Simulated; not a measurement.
Kinetic energies: the exact non-interacting value of the Kohn-Sham orbitals and orbital-free approximations, as 100 (|E| - |E exact|)/|E exact|, negative where the magnitude is too small. Species: Db5+ [Rn] 5f14; Zr4+ [Kr]; H 1s1. All-electron calculation, non-relativistic Kohn-Sham, r2SCAN, spin-polarised, spherical densities, point nucleus; meta-GGA in the generalised Kohn-Sham scheme. Program: a radial shooting solver on a logarithmic mesh with Libxc functionals. Every spin shell is full or empty, so the densities are truly spherical. Functionals are evaluated on that one density, not self-consistently.

functional          Db5+     Zr4+         H
exact (hartree)  35120.6  3536.42  0.500173
Thomas-Fermi       -4.21    -5.65     -8.64
von Weizsacker    -67.69   -55.16     0.00
TF + vW           +28.10   +39.19    +91.36
TF + vW/9          -0.62    -0.67     +2.47
LC94               +0.05    +0.09     +2.00
APBEK              +0.06    +0.15     +1.86
revAPBEK           +0.18    +0.36     +2.75
Perdew 92          -0.61    -0.66     +2.49
Thakkar            -0.84    -0.47     +2.21
Pearson            -0.75    -0.98     -2.57
LKT               +14.39   +21.00    +62.18
PG1               +11.19   +16.57    +54.80
DePristo-Kress     -0.19    -0.04     +2.52

Timing: 3 timed runs behind this took 0.05 to 0.28 s of wall time each, on one thread (processor not recorded).
